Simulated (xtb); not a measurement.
xtb input:

```bash
xtb mol.xyz --gfn 2 --sp --chrg 0 --uhf 0
```
mol.xyz:
```
18

C     -2.03547556     0.94955622     0.71038592
C     -0.90105500    -0.06931218     0.59700011
C     -1.40801579    -1.36764907    -0.03507420
C      0.27823015     0.53577642    -0.17267887
C      1.51620223    -0.33898805    -0.21774298
O      2.56000232     0.41141247    -0.83792778
H     -2.41792305     1.21308519    -0.27958611
H     -1.69666404     1.86910913     1.19169335
H     -2.86817573     0.55016869     1.29295441
H     -0.55537761    -0.30021669     1.61213747
H     -2.27217484    -1.75345977     0.50955945
H     -1.71679935    -1.19598663    -1.07023674
H     -0.64668718    -2.14879443    -0.03953189
H     -0.03040691     0.76416450    -1.19804411
H      0.56082980     1.48654128     0.28768705
H      1.80252784    -0.62818616     0.80260964
H      1.32152264    -1.25712694    -0.78288409
H      3.33999389    -0.14689819    -0.91427607
```

**Question.** Which total energy does the run end on?

**Answer.** -20.88574 Eh (GFN2-xTB).
